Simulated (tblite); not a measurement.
Computed with GFN2-xTB (tblite): harmonic, unscaled wavenumbers at the GFN2-xTB geometry, gas phase. Against measured fundamentals such values can be off by several per cent, at times by over 20. One conformer each. Thermal functions are those of the rigid rotor and harmonic oscillator, without mixing of conformers.

Question: Order these by their ideal-gas entropy at 298.15 K and 1 bar, highest first (J/(mol K)).
A. `CP(C)(=S)CCC#N`
B. `S=P1(C)CCSCC1`
C. `C1CP1(=S)C#C`
D. `CCNCC(F)(F)C(F)(F)F`
E. `C[C@H](N)C(F)F`

Answer: D (466.8), A (435.1), B (407.5), C (356.6), E (341.8).

| SMILES | atoms | mass (u) | symmetry number | modes under 300 cm⁻¹ | ZPE (kJ/mol) | S translation (J/(mol K)) | S rotation | S vibration | S | Cp |
| --- | --- | --- | --- | --- | --- | --- | --- | --- | --- | --- |
| CCNCC(F)(F)C(F)(F)F | 19 | 177.06 | 1 | 10 | 350.4 | 173.4 | 128.1 | 165.3 | 466.8 | 184.4 |
| CP(C)(=S)CCC#N | 18 | 147.03 | 1 | 10 | 364.0 | 171.1 | 123.7 | 140.2 | 435.1 | 168.7 |
| CP1(=S)CCSCC1 | 19 | 166.00 | 1 | 8 | 392.9 | 172.6 | 124.6 | 110.2 | 407.5 | 164.4 |
| C#CP1(=S)CC1 | 11 | 115.98 | 1 | 5 | 193.5 | 168.1 | 117.0 | 71.4 | 356.6 | 116.3 |
| C[C@H](N)C(F)F | 13 | 95.05 | 1 | 5 | 270.1 | 165.7 | 111.7 | 64.5 | 341.8 | 109.9 |

Entropies and Cp are for 298.15 K and 1 bar.

One of the runs behind this, the GFN2-xTB harmonic vibrations run (19 atoms in its input), took 0.76 s (wall time) on one thread of Arm Neoverse V2, with a peak memory of 0.18 GiB. The host was shared, so the time is rough.
